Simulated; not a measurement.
**Nudged elastic band run: FGeH₅S**

input.yaml

```yaml
crystal:
  periodic: [false, false, false]
  atoms:
    - { symbol: Ge, position_ang: [0.512539, 0.157719, -0.199574] }
    - { symbol: H, position_ang: [0.671335, 0.226432, 1.315117] }
    - { symbol: H, position_ang: [1.830878, -0.163342, -0.900316] }
    - { symbol: H, position_ang: [-0.165649, 1.390455, -0.785351] }
    - { symbol: F, position_ang: [-0.534318, -1.189348, -0.528595] }
    - { symbol: S, position_ang: [-3.26845, 0.05973, 1.305634] }
    - { symbol: H, position_ang: [-2.736427, -0.832103, 0.467275] }
    - { symbol: H, position_ang: [-2.941708, -0.628444, 2.40151] }
basis:
  gaussian: { orbitals: def2-SVP }
hamiltonian:
  xc: hf
neb:
  order_check: false
  images: 5
  f_tol: 0.05
  max_iterations: 60
  final_atoms:
    - { symbol: Ge, position_ang: [-0.33357456, -0.29116486, -0.75043307] }
    - { symbol: H, position_ang: [-0.5104768, 0.85094627, 3.72696508] }
    - { symbol: H, position_ang: [0.94519305, -0.90877035, -0.20727509] }
    - { symbol: H, position_ang: [-0.38255759, 1.2299474, -0.72796875] }
    - { symbol: F, position_ang: [-0.43657065, -0.72623332, -2.41862407] }
    - { symbol: S, position_ang: [-2.03228153, -1.18797959, 0.34802323] }
    - { symbol: H, position_ang: [-2.9717889, -0.37784234, -0.14918958] }
    - { symbol: H, position_ang: [-0.90974302, 0.43219579, 3.25420226] }
  initial_path:
    images:
      - { positions_ang: [[0.512539, 0.157719, -0.199574], [0.671335, 0.226432, 1.315117], [1.830878, -0.163342, -0.900316], [-0.165649, 1.390455, -0.785351], [-0.534318, -1.189348, -0.528595], [-3.26845, 0.05973, 1.305634], [-2.736427, -0.832103, 0.467275], [-2.941708, -0.628444, 2.40151]] }
      - { positions_ang: [[0.34373636, 0.10398916, -0.12892297], [0.44054955, 0.14720937, 1.5141344], [1.71222941, -0.11230942, -0.76118168], [-0.34669651, 1.34958405, -0.69320045], [-0.61798896, -1.24864467, -0.54038631], [-2.98728972, 0.04247033, 1.13104552], [-2.88242245, -0.84040073, 0.30336143], [-2.29391768, -0.42079909, 2.25085006]] }
      - { positions_ang: [[0.17493372, 0.05025932, -0.05827193], [0.2097641, 0.06798673, 1.71315181], [1.59358082, -0.06127683, -0.62204735], [-0.52774402, 1.3087131, -0.6010499], [-0.70165992, -1.30794134, -0.55217762], [-2.70612944, 0.02521067, 0.95645703], [-3.0284179, -0.84869846, 0.13944785], [-1.64612735, -0.21315419, 2.10019011]] }
      - { positions_ang: [[0.00613108, -0.00347052, 0.0123791], [-0.02102134, -0.0112359, 1.91216921], [1.47493223, -0.01024425, -0.48291303], [-0.70879153, 1.26784215, -0.50889935], [-0.78533088, -1.36723801, -0.56396893], [-2.42496916, 0.007951, 0.78186855], [-3.17441336, -0.85699619, -0.02446572], [-0.99833703, -0.00550928, 1.94953017]] }
      - { positions_ang: [[-0.10710413, -0.09936863, -0.24189162], [-0.18417316, 0.27615816, 2.51710117], [1.2983525, -0.30975295, -0.39103372], [-0.60004689, 1.25521057, -0.58192249], [-0.66907747, -1.15356978, -1.18218731], [-2.29407328, -0.39069253, 0.63725344], [-3.10687187, -0.69727824, -0.06604034], [-0.96880569, 0.14039241, 2.38442087]] }
      - { positions_ang: [[-0.22033935, -0.19526674, -0.49616235], [-0.34732498, 0.56355221, 3.12203312], [1.12177278, -0.60926165, -0.2991544], [-0.49130224, 1.24257898, -0.65494562], [-0.55282406, -0.93990155, -1.80040569], [-2.16317741, -0.78933606, 0.49263833], [-3.03933039, -0.53756029, -0.10761496], [-0.93927436, 0.2862941, 2.81931156]] }
      - { positions_ang: [[-0.33357456, -0.29116486, -0.75043307], [-0.5104768, 0.85094627, 3.72696508], [0.94519305, -0.90877035, -0.20727509], [-0.38255759, 1.2299474, -0.72796875], [-0.43657065, -0.72623332, -2.41862407], [-2.03228153, -1.18797959, 0.34802323], [-2.9717889, -0.37784234, -0.14918958], [-0.90974302, 0.43219579, 3.25420226]] }
```

Command:

```bash
$ dft run input.yaml --threads 1 --pin off --max-ram 2048MiB --backend cpu --events-out ev --progress --plain --runs-dir out
```

Output, in part (warnings, iteration lines, the closing report on the highest movable image, with atoms numbered from 0):

```
NEB end point (image 0): max|allowed force component| = 5.138e-3 eV/Å (the criterion of neb.relax_end_points is 1.000e-2)
NEB end point (image 6): max|allowed force component| = 1.802e-2 eV/Å (the criterion of neb.relax_end_points is 1.000e-2)
NEB iter   1: max|band force component| = 1.068e1 eV/Å  barrier→ = 5.3512 eV  barrier← = 5.3235 eV  Δτ_max = 0.2000 Å  (227 SCF iters)
NEB iter   2: max|band force component| = 4.898e0 eV/Å  barrier→ = 4.3135 eV  barrier← = 4.2858 eV  Δτ_max = 0.2000 Å  (169 SCF iters)
NEB iter   3: max|band force component| = 2.234e0 eV/Å  barrier→ = 3.2640 eV  barrier← = 3.2364 eV  Δτ_max = 0.2000 Å  (170 SCF iters)
NEB iter   4: max|band force component| = 1.587e0 eV/Å  barrier→ = 2.3138 eV  barrier← = 2.2861 eV  Δτ_max = 0.2000 Å  (161 SCF iters)
NEB iter   5: max|band force component| = 9.776e-1 eV/Å  barrier→ = 1.8607 eV  barrier← = 1.8330 eV  Δτ_max = 0.1977 Å  (155 SCF iters)
NEB iter   6: max|band force component| = 7.771e-1 eV/Å  barrier→ = 2.0570 eV  barrier← = 2.0293 eV  Δτ_max = 0.1987 Å  (155 SCF iters)
NEB iter   7: max|band force component| = 6.457e-1 eV/Å  barrier→ = 2.4644 eV  barrier← = 2.4367 eV  Δτ_max = 0.1952 Å  (147 SCF iters)
NEB iter   8: max|band force component| = 8.779e-1 eV/Å  barrier→ = 2.4464 eV  barrier← = 2.4187 eV  Δτ_max = 0.1003 Å  (150 SCF iters)
NEB iter   9: max|band force component| = 5.109e-1 eV/Å  barrier→ = 2.3974 eV  barrier← = 2.3697 eV  Δτ_max = 0.1003 Å  (147 SCF iters)
NEB iter  10: max|band force component| = 1.742e0 eV/Å  barrier→ = 2.3260 eV  barrier← = 2.2983 eV  CI = image 2  Δτ_max = 0.1017 Å  (150 SCF iters)
NEB iter  11: max|band force component| = 1.530e0 eV/Å  barrier→ = 2.6004 eV  barrier← = 2.5727 eV  CI = image 2  Δτ_max = 0.2000 Å  (152 SCF iters)
NEB iter  12: max|band force component| = 1.460e0 eV/Å  barrier→ = 3.0261 eV  barrier← = 2.9984 eV  CI = image 2  Δτ_max = 0.2000 Å  (151 SCF iters)
NEB iter  13: max|band force component| = 7.110e-1 eV/Å  barrier→ = 3.2454 eV  barrier← = 3.2177 eV  CI = image 2  Δτ_max = 0.1981 Å  (152 SCF iters)
NEB iter  14: max|band force component| = 5.325e-1 eV/Å  barrier→ = 3.1812 eV  barrier← = 3.1535 eV  CI = image 2  Δτ_max = 0.0832 Å  (149 SCF iters)
NEB iter  15: max|band force component| = 4.731e-1 eV/Å  barrier→ = 3.1287 eV  barrier← = 3.1011 eV  CI = image 2  Δτ_max = 0.0890 Å  (141 SCF iters)
NEB iter  16: max|band force component| = 2.385e-1 eV/Å  barrier→ = 3.0969 eV  barrier← = 3.0692 eV  CI = image 2  Δτ_max = 0.0584 Å  (139 SCF iters)
NEB iter  17: max|band force component| = 1.790e-1 eV/Å  barrier→ = 3.0838 eV  barrier← = 3.0561 eV  CI = image 2  Δτ_max = 0.0435 Å  (129 SCF iters)
NEB iter  18: max|band force component| = 1.266e-1 eV/Å  barrier→ = 3.0812 eV  barrier← = 3.0536 eV  CI = image 2  Δτ_max = 0.0763 Å  (131 SCF iters)
NEB iter  19: max|band force component| = 1.119e-1 eV/Å  barrier→ = 3.0806 eV  barrier← = 3.0529 eV  CI = image 2  Δτ_max = 0.1254 Å  (131 SCF iters)
NEB iter  20: max|band force component| = 1.025e-1 eV/Å  barrier→ = 3.0806 eV  barrier← = 3.0529 eV  CI = image 2  Δτ_max = 0.1283 Å  (133 SCF iters)
NEB iter  21: max|band force component| = 8.777e-2 eV/Å  barrier→ = 3.0804 eV  barrier← = 3.0527 eV  CI = image 2  Δτ_max = 0.1360 Å  (130 SCF iters)
NEB iter  22: max|band force component| = 5.212e-2 eV/Å  barrier→ = 3.0803 eV  barrier← = 3.0526 eV  CI = image 2  Δτ_max = 0.0462 Å  (116 SCF iters)
NEB iter  23: max|band force component| = 3.387e-2 eV/Å  barrier→ = 3.0802 eV  barrier← = 3.0526 eV  CI = image 2  Δτ_max = 0.0000 Å  (262 SCF iters)
Total energy: -70060.80785153 eV, -2574.6871996226 hartree
Atom 0 at    -0.245652     0.086107    -0.141988 Å, force     0.021374     0.009262     0.013667 eV/Å
Atom 1 at    -0.210125     0.593690     1.587776 Å, force     0.014111     0.006512    -0.001404 eV/Å
Atom 2 at     0.820716    -0.950750     0.175182 Å, force     0.001019    -0.000648    -0.004701 eV/Å
Atom 3 at    -0.052520     1.528328    -0.575881 Å, force     0.001405     0.000098    -0.001155 eV/Å
Atom 4 at    -0.812827    -0.603124    -1.653853 Å, force    -0.009134    -0.008740    -0.016384 eV/Å
Atom 5 at    -2.522599    -0.299941     0.876560 Å, force     0.012480     0.009395     0.012826 eV/Å
Atom 6 at    -2.306445    -1.588067     1.163836 Å, force     0.001000    -0.000912     0.001385 eV/Å
Atom 7 at    -1.302349     0.254856     1.644069 Å, force    -0.042254    -0.014968    -0.004234 eV/Å
Dipole moment:     0.112680    -0.026291     0.491437 e Å
```

It converged. Beside the main top the profile has a ripple of under 15 meV (maxima at images 2, 5), which may be a very shallow well or noise. Neighbouring images differ by up to 3.0 eV, so the band resolves the path poorly. A vibrational analysis at the climbing image gives one clearly imaginary mode, 1838i cm⁻¹: a first-order saddle point. The orbitals stay closed-shell, which can raise the energy where a bond breaks towards radicals; this wasn't checked here.

Final band (atoms are numbered from 1 in the order of the input):

```csv
image,path coordinate (Å),energy (kJ/mol),Ge1–H2 (Å),S6–H8 (Å),Ge1–S6 (Å)
0,0.00,0.0,1.52,1.33,4.07
1,2.00,17.2,1.53,1.33,3.91
2,4.00,297.2,1.80,1.54,2.52
3,6.16,4.5,3.49,3.23,2.21
4,8.31,2.8,4.95,3.62,2.21
5,10.47,3.8,4.81,3.67,2.21
6,12.62,2.7,4.62,3.51,2.21
```

Time of the run: 3.8 min on 1 thread of Arm Neoverse V1 (shared host), peak memory 0.18 GiB.
